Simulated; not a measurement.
Results at the PBE0-D4/def2-TZVP geometry: HOMO energy (ωB97M-V/def2-TZVPP) -10.12 eV; HOMO–LUMO gap (B3LYP/def2-TZVPP) 6.26 eV; LUMO energy (PBE0/def2-TZVPP) -1.54 eV.

Each molecule was computed in one conformer, which needn't be the lowest.

Problem. Which molecule gave them?
A. `Cl[Si](Cl)(Cl)[SnH]([Si](Cl)(Cl)Cl)[Si](Cl)(Cl)Cl`
B. `[CH3][Sn]([F])([F])[SiH3]`
C. `O=C=[N][Sn]([F])([F])[F]`
D. `[SH][SnH2][Cl]`

Solution. A. The others give `[CH3][Sn]([F])([F])[SiH3]`: -10.34, 6.97, -0.84; `[SH][SnH2][Cl]`: -9.98, 6.07, -1.16; `O=C=[N][Sn]([F])([F])[F]`: -12.12, 6.05, -3.18.

B3LYP here is the variant with VWN-RPA as its local correlation; programs differ in this.

Wall-clock times of runs on species here: PBE0-D4/def2-TZVP vibrational analysis (3 runs), 69 s to 2.8 min each. They ran on 2 to 11 threads of AMD EPYC 7R13 or Arm Neoverse V2 (where recorded), plus one NVIDIA H100 GPU for one of the runs. Some shared hosts; development build.
